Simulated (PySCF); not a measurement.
## Calibrating a computed vertical ionisation energy

Energies: ωB97X-D3(BJ)/ma-def2-SVP (PySCF, density fitting, integration grid level 2) on PBE0-D3(BJ)/def2-SVP structures. The prefix ma- adds one diffuse s and one diffuse p function on all atoms but H. ωB97X-D3(BJ) is ωB97X-V with D3(BJ) in place of VV10.

| molecule | computed / eV | measured / eV |
| --- | --- | --- |
| 2-(methylthio)naphthalene, `CSc1ccc2ccccc2c1` (C11H10S) | 7.79 | 7.71 |
| dibenzothiophene, `c1ccc2c(c1)sc1ccccc12` (C12H8S) | 8.14 | ? |
| `CP(C)c1ccccc1` (C8H11P) | 8.15 | 8.38 |
| 2-methoxythioanisole, `COc1ccccc1SC` (C8H10OS) | 8.16 | 8.05 |
| `CC(C)Sc1ccccc1` (C9H12S) | 8.63 | 8.46 |
| triethyl phosphate, `CCOP(=O)(OCC)OCC` (C6H15O4P) | 10.63 | 10.54 |

Problem. Fit a straight line to the complete rows and predict the measured value of dibenzothiophene, `c1ccc2c(c1)sc1ccccc12` (C12H8S).

Solution. measured = 0.229 + 0.9685·computed (5 points, rms 0.14 eV, correlation 0.990). At 8.14 this gives 8.11 eV; the measured value is 7.97 eV, so the fit is off by 0.14. One far point carries much of this line.

Measured values: NIST Chemistry WebBook, evaluated or the median of agreeing entries.

(dibenzothiophene) Hardware: 1 thread of Arm Neoverse V1, shared with other jobs. Command: `OMP_NUM_THREADS=1 python redox_run.py task.json out`. Structures, frequencies and single points: 13 min.
